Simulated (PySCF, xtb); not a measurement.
C3H3F3, SMILES [C@H]1(F)[C@@H](F)[C@@H]1F.

GFN2-xTB (xtb) at its own geometry gives an orbital gap of 9.37 eV and a dipole moment of 1.61 D.

Geometry optimised at PBE0-D3(BJ)/def2-SVP. The structure was generated by enumeration; whether it is a known compound was not checked.

**Question.** What does PBE/def2-TZVP in PySCF give? (The exact figures need the calculation; the answer reports its results.)

**Answer.** gap 6.24 eV (levels -6.92 and -0.68 eV), dipole 1.11 D.
